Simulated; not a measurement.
Consider the ligand exchange at the Al–C bond: `[CH3][Al]([NH2])[C](=N)F` + NH₃ → `[CH3][Al]([NH2])[NH2]` + `N=CF`.

Isolated molecules relaxed with PBE0-D4/def2-TZVP; ΔE leaves out vibrations. CBS: MP2 limit from def2 TZ/QZ plus the TZ coupled-cluster correction, frozen cores. This one scheme is used for every species. Functionals use def2-TZVPP. One conformer a species, not always the lowest.

`[CH3][Al]([NH2])[C](=N)F`:

```xyz
12

C     0.591    1.764    0.913
Al    0.294    0.008    0.145
N     1.420   -1.341    0.210
C    -1.375   -0.467   -0.833
N    -1.575   -1.603   -1.317
F    -2.328    0.515   -0.965
H     1.548    1.837    1.434
H    -0.200    2.019    1.625
H     0.572    2.537    0.138
H     1.206   -2.232   -0.209
H     2.328   -1.357    0.645
H    -2.481   -1.680   -1.786
```

NH₃:

Z-matrix (Å, degrees):
```
N
H 1 1.013
H 1 1.013 2 107.1
H 1 1.013 2 107.1 3 -114.5
```

`[CH3][Al]([NH2])[NH2]`:

Z-matrix (Å, degrees):
```
C
Al 1 1.949
H 1 1.093 2 112.0
H 1 1.094 2 111.6 3 -120.7
H 1 1.094 2 111.2 3 120.1
N 2 1.774 1 120.7 3 167.3
N 2 1.773 1 120.9 3 -13.0
H 6 1.006 2 126.1 1 179.1
H 6 1.006 2 124.0 1 -0.7
H 7 1.006 2 124.0 1 0.5
H 7 1.006 2 126.1 1 -179.3
```

`N=CF`:

Cartesian coordinates in Å:
```
N 0.097 0.015 -0.950
C 0.137 0.011 0.291
F 1.302 0.120 0.919
H -0.861 -0.075 -1.276
H -0.676 -0.071 1.016
```

| level | ΔE (kJ/mol) |
| --- | --- |
| B2PLYP | -69.5 |
| MP2/def2-TZVPP | -71.9 |

Problem. What does CCSD(T)/CBS give? (Estimate.)

Solution. Computed: -68.5 kJ/mol. The listed levels differ from it by -1.0, -3.4 kJ/mol.

Largest T1 diagnostic among the species: 0.013.

Leaving LDA and LC-ωPBE aside and taking each functional with its dispersion term where it has one, the values, not all of them listed here, spread over 16.0 kJ/mol, from BHLYP-D4 to revPBE-D4. LDA lies −5.9 kJ/mol from PBE without D4. From BLYP to BHLYP (50 % exact exchange), in def2-TZVPP and without D4, ΔE moves by −13.4 kJ/mol. In def2-TZVPP, CCSD(T) changes the Hartree–Fock value by +14.2 kJ/mol (the triples alone add +3.5 kJ/mol) and MP2 changes it by +10.3 kJ/mol.

CCSD(T)/CBS has its own doubt, a few kJ/mol and more with outer-core shells, so smaller differences from it don't rank the levels.

Wall times of runs on species here (4 to 12 atoms): LC-wPBE/def2-TZVPP single point (3 runs), 0.75 to 2.9 s each; revPBE-D4/def2-TZVPP single point (4 runs), 0.56 to 2.4 s each; BHLYP-D4/def2-TZVPP single point (4 runs), 0.75 to 3.6 s each; PBE-D4/def2-TZVPP single point (4 runs), 0.8 to 2.8 s each; CCSD(T)/def2-TZVPP single point (4 runs), 1.6 s to 5 min each; PBE0-D4/def2-TZVP vibrational analysis (4 runs), 7.5 s to 3.3 min each. They ran on 2 to 4 threads of AMD EPYC 7R13 or Arm Neoverse V2 (where recorded). Some hosts were shared, so the times are rough. The program was a development build.
